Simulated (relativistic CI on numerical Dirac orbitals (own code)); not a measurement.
# Sensitivity of the levels of Og XVIII to α and to the nuclear radius

Method of calculation: Dirac-Coulomb-Breit CI, separate exchange-only KLI orbitals for each configuration, derivatives by finite differences, unscaled Slater integrals, QED left out (own radial code, finite nucleus).

Configurations in the expansion (outside the closed core [Xe] 4f14 5d10 5f14 6s2): 6p6 6d, 6p6 7s, 6p6 6f, 6p5 6d2, 6p6 7p, 6p5 6d 6f, 6p6 7d. Double excitations out of closed p, d and f shells are left out; levels of such configurations are missing from the list, as are those of other unlisted configurations, and high levels can miss mixing partners.

With x = (α/α₀)² − 1 an excitation energy changes as ω = ω₀ + qx; K = 2q/ω₀ is the relative enhancement. Terms are leading LS components, so labels can repeat. The field-shift factor is F = δν/δ⟨r²⟩ for the transition from the lowest level.

Lowest level 6p6 6d 2D_3/2.

```csv
Level,ω₀ (cm⁻¹),q (cm⁻¹),F (GHz/fm²)
6p6 6d 2D_5/2,78958,68260,121
6p6 7s 2S_1/2,352186,-587000,6360
6p6 7p 2P°_1/2,522117,-374300,1560
6p5 6d2 4D°_3/2,529581,29220,305
6p5 6d2 4D°_1/2,534748,-119000,762
6p5 6d2 4F°_5/2,542569,30950,310
6p5 6d2 2G°_7/2,549569,28510,306
6p5 6d2 2P°_3/2,574710,33750,316
6p5 6d2 4D°_5/2,599362,95660,421
6p5 6d2 4G°_9/2,612377,96700,426
6p5 6d2 4D°_7/2,612571,98250,428
6p5 6d2 4D°_3/2,619897,98830,425
6p5 6d2 4P°_5/2,621376,98420,429
```

At this charge energies of transitions that change n are usually good to better than 1 %, and those within a shell (Δn = 0) to a few per cent.

Problem. Which transition from the lowest level has the largest |K|?

Solution. 6p6 7s 2S_1/2 at 352186 cm⁻¹, K = -3.33.
